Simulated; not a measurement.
Ionisation ladder of promethium, from Pm XLV to Pm LXI. Each ion is in the ground configuration listed by NIST, and IE = E(next ion) - E(this ion), with E = 0 for the bare nucleus. Calculated with a radial shooting solver on a logarithmic mesh with Libxc functionals: Dirac Kohn-Sham, PBE, spin-unpolarised, spherical densities, point nucleus; open shells are shared between the two j in proportion to 2j + 1.

[
 {"species": "Pm XLV", "configuration": "[Ne] 3s2 3p5", "E (hartree)": "-8286.0358", "IE, Delta-SCF (eV)": "3671.5", "<r> HOMO (bohr)": "0.236", "IE, NIST (eV)": "3613", "kind": "theory", "error (eV)": "+58.5"},
 {"species": "Pm XLVI", "configuration": "[Ne] 3s2 3p4", "E (hartree)": "-8151.1091", "IE, Delta-SCF (eV)": "3771.0", "<r> HOMO (bohr)": "0.234", "IE, NIST (eV)": "3718", "kind": "theory", "error (eV)": "+53.0"},
 {"species": "Pm XLVII", "configuration": "[Ne] 3s2 3p3", "E (hartree)": "-8012.5286", "IE, Delta-SCF (eV)": "3870.8", "<r> HOMO (bohr)": "0.233", "IE, NIST (eV)": "3816", "kind": "theory", "error (eV)": "+54.8"},
 {"species": "Pm XLVIII", "configuration": "[Ne] 3s2 3p2", "E (hartree)": "-7870.2790", "IE, Delta-SCF (eV)": "3970.9", "<r> HOMO (bohr)": "0.232", "IE, NIST (eV)": "4056", "kind": "theory", "error (eV)": "-85.1"},
 {"species": "Pm XLIX", "configuration": "[Ne] 3s2 3p1", "E (hartree)": "-7724.3507", "IE, Delta-SCF (eV)": "4071.0", "<r> HOMO (bohr)": "0.230", "IE, NIST (eV)": "4166", "kind": "theory", "error (eV)": "-95.0"},
 {"species": "Pm L", "configuration": "[Ne] 3s2", "E (hartree)": "-7574.7425", "IE, Delta-SCF (eV)": "4389.3", "<r> HOMO (bohr)": "0.233", "IE, NIST (eV)": "4371", "kind": "theory", "error (eV)": "+18.3"},
 {"species": "Pm LI", "configuration": "[Ne] 3s1", "E (hartree)": "-7413.4388", "IE, Delta-SCF (eV)": "4485.2", "<r> HOMO (bohr)": "0.232", "IE, NIST (eV)": "4476", "kind": "theory", "error (eV)": "+9.2"},
 {"species": "Pm LII", "configuration": "[Ne]", "E (hartree)": "-7248.6093", "IE, Delta-SCF (eV)": "10330.6", "<r> HOMO (bohr)": "0.0869", "IE, NIST (eV)": "10115", "kind": "theory", "error (eV)": "+215.6"},
 {"species": "Pm LIII", "configuration": "[He] 2s2 2p5", "E (hartree)": "-6868.9662", "IE, Delta-SCF (eV)": "10606.7", "<r> HOMO (bohr)": "0.0863", "IE, NIST (eV)": "10378", "kind": "theory", "error (eV)": "+228.7"},
 {"species": "Pm LIV", "configuration": "[He] 2s2 2p4", "E (hartree)": "-6479.1778", "IE, Delta-SCF (eV)": "10884.7", "<r> HOMO (bohr)": "0.0856", "IE, NIST (eV)": "10671", "kind": "theory", "error (eV)": "+213.7"},
 {"species": "Pm LV", "configuration": "[He] 2s2 2p3", "E (hartree)": "-6079.1727", "IE, Delta-SCF (eV)": "11164.3", "<r> HOMO (bohr)": "0.0850", "IE, NIST (eV)": "10942", "kind": "theory", "error (eV)": "+222.3"},
 {"species": "Pm LVI", "configuration": "[He] 2s2 2p2", "E (hartree)": "-5668.8931", "IE, Delta-SCF (eV)": "11444.9", "<r> HOMO (bohr)": "0.0844", "IE, NIST (eV)": "11819", "kind": "theory", "error (eV)": "-374.1"},
 {"species": "Pm LVII", "configuration": "[He] 2s2 2p1", "E (hartree)": "-5248.3005", "IE, Delta-SCF (eV)": "11725.8", "<r> HOMO (bohr)": "0.0838", "IE, NIST (eV)": "12136", "kind": "theory", "error (eV)": "-410.2"},
 {"species": "Pm LVIII", "configuration": "[He] 2s2", "E (hartree)": "-4817.3858", "IE, Delta-SCF (eV)": "12576.1", "<r> HOMO (bohr)": "0.0935", "IE, NIST (eV)": "12532", "kind": "theory", "error (eV)": "+44.1"},
 {"species": "Pm LIX", "configuration": "[He] 2s1", "E (hartree)": "-4355.2244", "IE, Delta-SCF (eV)": "12807.1", "<r> HOMO (bohr)": "0.0931", "IE, NIST (eV)": "12797.3", "kind": "theory", "error (eV)": "+9.9"},
 {"species": "Pm LX", "configuration": "[He]", "E (hartree)": "-3884.5710", "IE, Delta-SCF (eV)": "52386", "<r> HOMO (bohr)": "0.0230", "IE, NIST (eV)": "52144.3", "kind": "theory", "error (eV)": "+241.3"},
 {"species": "Pm LXI", "configuration": "1s1", "E (hartree)": "-1959.4365", "IE, Delta-SCF (eV)": "53319", "<r> HOMO (bohr)": "0.0229", "IE, NIST (eV)": "53346.3", "kind": "theory", "error (eV)": "-27.3"}
]

Reference values: NIST Atomic Spectra Database (exp. = measured, semi-emp. = semi-empirical, theory = theoretical value adopted there). The ionisation energy per charge of the ion left behind rises most, in proportion, at Pm LX ([He]), from 217.07 to 873.09 eV. Spin polarisation and multiplet splitting are left out, so open shells lie too high by an amount that depends on their filling. Sharing an open shell by 2j + 1 raises it above the true ground level by a part of the spin-orbit splitting, which enters the differences from NIST. Nuclear size, the Breit interaction and QED, all absent here, shift the 1s and 2s values of heavy ions.

Beside tabulated values, note that spin-unpolarised runs miss the spin-polarisation part of the exchange energy of open shells.

Timing: 17 timed runs behind this needed 0.02 to 0.08 s of wall time each (median 0.05 s), on one thread (processor not recorded).
